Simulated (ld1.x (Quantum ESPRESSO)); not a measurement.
Values are calculated unless marked as measured or tabulated.
**Pseudopotentials across the periodic table**

Generated with ld1.x 7.5 (TM, RRKJ, ultrasoft, PAW), atompaw 4.2 or ONCVPSP 4.0.1. The cutoff is in Ry: for ld1.x and atompaw files where the sum of valence levels is converged to 10 mRy in a Bessel basis, for ONCV files where the hardest occupied wave has 1 mHa per electron of residual kinetic energy. The error is the largest all-electron minus pseudo excitation energy over each file’s own test configurations (ionisations up to +4, promotions, holes and added fractions of an electron), all of which were solved. The labels leave out finer settings (local radius, basis sizes, second energies), which also bear on the numbers. Spin-polarised tests are not counted. The rows are a selection from randomly drawn settings: files with unsolved tests, undetermined cutoffs or missed reference levels are left out.

A true bound ghost makes a file unfit for plane-wave use even where its test errors are small: the radial tests pick states by their node count and pass the ghost by.

```csv
element,potential,cutoff (Ry),largest error (meV),bound ghosts
Ni,"RRKJ, BLYP, scalar-relativistic, rc 0.95/1.50/1.25 (spd), local d, core correction no, reference 3s2 3p6 3d8 4s0 4p0",160,-858,none
As,"TM, BLYP, scalar-relativistic, rc 2.60/1.55/0.90 (spd), local s, core correction no, reference 3d10 4s2 4p3",300,+170,none
Br,"TM semilocal, PBE, scalar-relativistic, rc 1.50/1.45/1.45 (spd), local s, core correction yes, reference 4s1.5 4p5.5",45,-44,none
Sr,"RRKJ, LDA (PZ), scalar-relativistic, rc 3.10/2.15/2.90 (spd), local s, core correction no, reference 4p6 4d0 5s0.5 5p0",15,-779,none
In,"TM, LDA (PZ), scalar-relativistic, rc 1.55/3.15/1.85 (spd), local smoothed, core correction yes, reference 4d10 5s2 5p1",70,+126,s
Hf,"TM, LDA (PZ), scalar-relativistic, rc 2.55/3.40/1.80 (spd), local p, core correction no, reference 5d2 6s0 6p0",25,+165,none
```

Problem. Fill in the row for Po: TM, PBE, fully relativistic, rc 1.65/2.30/1.50/2.20 (spdf), local smoothed, core correction yes, reference 5d10 6s2 6p4.

Solution. cutoff 60 Ry, largest error +47 meV, bound ghosts: none.

Problem. Fill in the row for Ru: RRKJ, PBE, scalar-relativistic, rc 1.40/1.55/1.80 (spd), local s, core correction no, reference 4s2 4p6 4d7 5s0 5p0.

Solution. cutoff 80 Ry, largest error +727 meV, bound ghosts: none.

Time and hardware: 8 timed runs behind this took 1.4 to 4 s of wall time each (median 2.3 s), on one thread (processor not recorded).
